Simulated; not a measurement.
Molecular dynamics of CH$_{5}$AlF$_{2}$

input.yaml

```yaml
crystal:
  periodic: [false, false, false]
  atoms:
    - { symbol: Al, position_ang: [-0.068848, -0.344182, 0.152391] }
    - { symbol: C, position_ang: [-0.04696, -0.068914, 2.196109] }
    - { symbol: H, position_ang: [-1.052848, 0.08107, 2.614622] }
    - { symbol: H, position_ang: [0.599233, -0.545255, 2.949485] }
    - { symbol: H, position_ang: [0.417813, 0.926376, 2.023469] }
    - { symbol: F, position_ang: [1.367574, 0.074079, -0.565726] }
    - { symbol: F, position_ang: [-1.511085, 0.134982, -0.513779] }
    - { symbol: H, position_ang: [-0.077761, -2.028656, 0.570716] }
    - { symbol: H, position_ang: [-0.055317, -1.373199, 1.428413] }
basis:
  gaussian: { orbitals: def2-SVP }
hamiltonian:
  xc: r2scan
md:
  timestep: 0.5
  n_steps: 200
  ensemble: nve
  temperature: 300.0
  initial_velocities: maxwell_boltzmann
  seed: 7030
```

Launched with:

```bash
$ dft run input.yaml --threads 2 --pin off --max-ram 3072MiB --backend cpu --events-out ev --progress --plain --runs-dir out
```

It starts at the highest image of a converged band, a first-order saddle point between two minima.

Output, in part (one step line in 4, the closing report, with atoms numbered from 0):

```
md step     0: t =     0.00 fs  T =   300.0 K  F+E_penalty+E_count = -13140.68552259 eV  E_kin = 0.271446 eV  conserved = -13140.41407659 eV  (27 SCF iters)
md step     4: t =     2.00 fs  T =   256.5 K  F+E_penalty+E_count = -13140.64568892 eV  E_kin = 0.232105 eV  conserved = -13140.41358346 eV  (31 SCF iters)
md step     8: t =     4.00 fs  T =   218.5 K  F+E_penalty+E_count = -13140.61116490 eV  E_kin = 0.197692 eV  conserved = -13140.41347249 eV  (30 SCF iters)
md step    12: t =     6.00 fs  T =   215.3 K  F+E_penalty+E_count = -13140.60858489 eV  E_kin = 0.194765 eV  conserved = -13140.41381950 eV  (29 SCF iters)
md step    16: t =     8.00 fs  T =   192.7 K  F+E_penalty+E_count = -13140.58768665 eV  E_kin = 0.174320 eV  conserved = -13140.41336692 eV  (29 SCF iters)
md step    20: t =    10.00 fs  T =   227.1 K  F+E_penalty+E_count = -13140.61919084 eV  E_kin = 0.205513 eV  conserved = -13140.41367737 eV  (28 SCF iters)
md step    24: t =    12.00 fs  T =   275.2 K  F+E_penalty+E_count = -13140.66256111 eV  E_kin = 0.249051 eV  conserved = -13140.41350981 eV  (31 SCF iters)
md step    28: t =    14.00 fs  T =   372.3 K  F+E_penalty+E_count = -13140.75012687 eV  E_kin = 0.336872 eV  conserved = -13140.41325514 eV  (30 SCF iters)
md step    32: t =    16.00 fs  T =   548.6 K  F+E_penalty+E_count = -13140.91193666 eV  E_kin = 0.496416 eV  conserved = -13140.41552086 eV  (29 SCF iters)
md step    36: t =    18.00 fs  T =   492.1 K  F+E_penalty+E_count = -13140.85824337 eV  E_kin = 0.445258 eV  conserved = -13140.41298499 eV  (28 SCF iters)
md step    40: t =    20.00 fs  T =   730.0 K  F+E_penalty+E_count = -13141.07585849 eV  E_kin = 0.660481 eV  conserved = -13140.41537756 eV  (29 SCF iters)
md step    44: t =    22.00 fs  T =   911.8 K  F+E_penalty+E_count = -13141.24038414 eV  E_kin = 0.825031 eV  conserved = -13140.41535334 eV  (28 SCF iters)
md step    48: t =    24.00 fs  T =   842.9 K  F+E_penalty+E_count = -13141.17584079 eV  E_kin = 0.762645 eV  conserved = -13140.41319552 eV  (28 SCF iters)
md step    52: t =    26.00 fs  T =  1007.1 K  F+E_penalty+E_count = -13141.32478752 eV  E_kin = 0.911205 eV  conserved = -13140.41358254 eV  (28 SCF iters)
md step    56: t =    28.00 fs  T =  1282.5 K  F+E_penalty+E_count = -13141.57697545 eV  E_kin = 1.160417 eV  conserved = -13140.41655817 eV  (26 SCF iters)
md step    60: t =    30.00 fs  T =  1161.4 K  F+E_penalty+E_count = -13141.46330380 eV  E_kin = 1.050827 eV  conserved = -13140.41247670 eV  (28 SCF iters)
md step    64: t =    32.00 fs  T =  1357.3 K  F+E_penalty+E_count = -13141.64348023 eV  E_kin = 1.228070 eV  conserved = -13140.41541053 eV  (28 SCF iters)
md step    68: t =    34.00 fs  T =  1476.6 K  F+E_penalty+E_count = -13141.75138096 eV  E_kin = 1.336058 eV  conserved = -13140.41532333 eV  (29 SCF iters)
md step    72: t =    36.00 fs  T =  1357.0 K  F+E_penalty+E_count = -13141.64096756 eV  E_kin = 1.227856 eV  conserved = -13140.41311144 eV  (28 SCF iters)
md step    76: t =    38.00 fs  T =  1503.9 K  F+E_penalty+E_count = -13141.77514144 eV  E_kin = 1.360758 eV  conserved = -13140.41438360 eV  (28 SCF iters)
md step    80: t =    40.00 fs  T =  1622.4 K  F+E_penalty+E_count = -13141.88408863 eV  E_kin = 1.467999 eV  conserved = -13140.41608980 eV  (29 SCF iters)
md step    84: t =    42.00 fs  T =  1571.0 K  F+E_penalty+E_count = -13141.83430918 eV  E_kin = 1.421473 eV  conserved = -13140.41283633 eV  (29 SCF iters)
md step    88: t =    44.00 fs  T =  1771.5 K  F+E_penalty+E_count = -13142.01947512 eV  E_kin = 1.602932 eV  conserved = -13140.41654302 eV  (30 SCF iters)
md step    92: t =    46.00 fs  T =  1577.0 K  F+E_penalty+E_count = -13141.84103711 eV  E_kin = 1.426873 eV  conserved = -13140.41416425 eV  (29 SCF iters)
md step    96: t =    48.00 fs  T =  1417.0 K  F+E_penalty+E_count = -13141.69504670 eV  E_kin = 1.282131 eV  conserved = -13140.41291577 eV  (29 SCF iters)
md step   100: t =    50.00 fs  T =  1558.3 K  F+E_penalty+E_count = -13141.82589459 eV  E_kin = 1.409984 eV  conserved = -13140.41591066 eV  (29 SCF iters)
md step   104: t =    52.00 fs  T =  1451.4 K  F+E_penalty+E_count = -13141.72727095 eV  E_kin = 1.313233 eV  conserved = -13140.41403842 eV  (28 SCF iters)
md step   108: t =    54.00 fs  T =  1396.9 K  F+E_penalty+E_count = -13141.67846464 eV  E_kin = 1.263967 eV  conserved = -13140.41449809 eV  (28 SCF iters)
md step   112: t =    56.00 fs  T =  1403.5 K  F+E_penalty+E_count = -13141.68511864 eV  E_kin = 1.269892 eV  conserved = -13140.41522650 eV  (27 SCF iters)
md step   116: t =    58.00 fs  T =  1276.6 K  F+E_penalty+E_count = -13141.56872492 eV  E_kin = 1.155116 eV  conserved = -13140.41360864 eV  (28 SCF iters)
md step   120: t =    60.00 fs  T =  1338.5 K  F+E_penalty+E_count = -13141.62542411 eV  E_kin = 1.211124 eV  conserved = -13140.41430033 eV  (29 SCF iters)
md step   124: t =    62.00 fs  T =  1422.2 K  F+E_penalty+E_count = -13141.70262712 eV  E_kin = 1.286869 eV  conserved = -13140.41575808 eV  (28 SCF iters)
md step   128: t =    64.00 fs  T =  1301.1 K  F+E_penalty+E_count = -13141.59094793 eV  E_kin = 1.177285 eV  conserved = -13140.41366319 eV  (28 SCF iters)
md step   132: t =    66.00 fs  T =  1364.2 K  F+E_penalty+E_count = -13141.64914929 eV  E_kin = 1.234358 eV  conserved = -13140.41479170 eV  (27 SCF iters)
md step   136: t =    68.00 fs  T =  1372.9 K  F+E_penalty+E_count = -13141.65781702 eV  E_kin = 1.242244 eV  conserved = -13140.41557285 eV  (29 SCF iters)
md step   140: t =    70.00 fs  T =  1175.7 K  F+E_penalty+E_count = -13141.47740224 eV  E_kin = 1.063819 eV  conserved = -13140.41358326 eV  (28 SCF iters)
md step   144: t =    72.00 fs  T =  1146.6 K  F+E_penalty+E_count = -13141.45215304 eV  E_kin = 1.037476 eV  conserved = -13140.41467683 eV  (29 SCF iters)
md step   148: t =    74.00 fs  T =  1108.4 K  F+E_penalty+E_count = -13141.41803591 eV  E_kin = 1.002938 eV  conserved = -13140.41509793 eV  (28 SCF iters)
md step   152: t =    76.00 fs  T =   983.6 K  F+E_penalty+E_count = -13141.30355677 eV  E_kin = 0.889982 eV  conserved = -13140.41357453 eV  (26 SCF iters)
md step   156: t =    78.00 fs  T =  1025.5 K  F+E_penalty+E_count = -13141.34349278 eV  E_kin = 0.927849 eV  conserved = -13140.41564367 eV  (27 SCF iters)
md step   160: t =    80.00 fs  T =   908.9 K  F+E_penalty+E_count = -13141.23645014 eV  E_kin = 0.822366 eV  conserved = -13140.41408380 eV  (28 SCF iters)
md step   164: t =    82.00 fs  T =   884.9 K  F+E_penalty+E_count = -13141.21393606 eV  E_kin = 0.800656 eV  conserved = -13140.41327980 eV  (28 SCF iters)
md step   168: t =    84.00 fs  T =  1120.9 K  F+E_penalty+E_count = -13141.43007935 eV  E_kin = 1.014257 eV  conserved = -13140.41582249 eV  (28 SCF iters)
md step   172: t =    86.00 fs  T =  1057.0 K  F+E_penalty+E_count = -13141.37169203 eV  E_kin = 0.956419 eV  conserved = -13140.41527266 eV  (28 SCF iters)
md step   176: t =    88.00 fs  T =   904.4 K  F+E_penalty+E_count = -13141.23167864 eV  E_kin = 0.818292 eV  conserved = -13140.41338692 eV  (29 SCF iters)
md step   180: t =    90.00 fs  T =   962.6 K  F+E_penalty+E_count = -13141.28697517 eV  E_kin = 0.871011 eV  conserved = -13140.41596420 eV  (29 SCF iters)
md step   184: t =    92.00 fs  T =   795.2 K  F+E_penalty+E_count = -13141.13269372 eV  E_kin = 0.719477 eV  conserved = -13140.41321706 eV  (28 SCF iters)
md step   188: t =    94.00 fs  T =   882.3 K  F+E_penalty+E_count = -13141.21228035 eV  E_kin = 0.798330 eV  conserved = -13140.41395047 eV  (29 SCF iters)
md step   192: t =    96.00 fs  T =  1060.1 K  F+E_penalty+E_count = -13141.37537517 eV  E_kin = 0.959156 eV  conserved = -13140.41621916 eV  (28 SCF iters)
md step   196: t =    98.00 fs  T =   973.6 K  F+E_penalty+E_count = -13141.29313053 eV  E_kin = 0.880927 eV  conserved = -13140.41220371 eV  (28 SCF iters)
md step   200: t =   100.00 fs  T =  1253.9 K  F+E_penalty+E_count = -13141.55077627 eV  E_kin = 1.134511 eV  conserved = -13140.41626527 eV  (27 SCF iters)
Total energy: -13141.55078927 eV, -482.9430838427 hartree
Atom 0 at    -0.086134    -0.733029    -0.754745 Å, force     0.159265     2.434706     0.146592 eV/Å
Atom 1 at    -0.144304     0.196670     3.217270 Å, force     0.273742    -0.544901     1.984259 eV/Å
Atom 2 at    -0.687189    -0.548384     2.662047 Å, force    -0.846819    -0.320658    -0.244712 eV/Å
Atom 3 at     0.107989     1.012182     2.590835 Å, force     0.329111     1.114969    -0.870361 eV/Å
Atom 4 at     0.767171    -0.301396     3.569270 Å, force     0.285506     0.088392    -0.050127 eV/Å
Atom 5 at     1.287507     0.243598    -0.417074 Å, force    -0.688353    -1.472826    -0.430097 eV/Å
Atom 6 at    -1.314599     0.255191    -0.099485 Å, force     0.360215    -1.299582    -0.437946 eV/Å
Atom 7 at    -0.276004    -1.880442    -1.881203 Å, force     0.173208     0.349604     0.771947 eV/Å
Atom 8 at    -0.652452     0.561501     4.149426 Å, force    -0.045876    -0.349703    -0.869555 eV/Å
Dipole moment:     0.000538    -0.571256    -0.117860 e Å
```

All steps were run. The conserved energy stayed within 0.29 meV per atom of its start (net change -0.24 meV per atom), so the integration is sound. The kinetic energy rose, since the run started high on the potential surface and went downhill. It ends in pieces (AlF2H + CH4), so much of that is their flight and rotation, not heat. A run of 0.1 ps of so small a system gives no equilibrium averages. The orbitals stay closed-shell, which can raise the energy where a bond breaks towards radicals; this wasn't checked here.

Between its relaxed ends the band would form Al1–H8, C2–H9 and break Al1–C2, H8–H9. These pairs go: Al1–H8 1.74 → 1.62 Å, C2–H9 1.51 → 1.12 Å, Al1–C2 2.06 → 4.08 Å, H8–H9 1.08 → 6.52 Å. In the last frame they stand as after the step (other bonds may differ from the relaxed reactants and products). Also parted: Al1–H9 1.64 → 5.10 Å. It ends as AlF2H + CH4. Pairs count as bonded within 1.25 times the sum of covalent radii (0.12 Å more for H–H).

Last frame:

```xyz
9
Properties=species:S:1:pos:R:3
Al -0.086 -0.733 -0.755
C -0.144 0.197 3.217
H -0.687 -0.548 2.662
H 0.108 1.012 2.591
H 0.767 -0.301 3.569
F 1.288 0.244 -0.417
F -1.315 0.255 -0.100
H -0.276 -1.880 -1.881
H -0.652 0.561 4.149
```

The run took 7.5 min on 2 threads of Arm Neoverse V1 (shared host), peak memory 0.14 GiB.
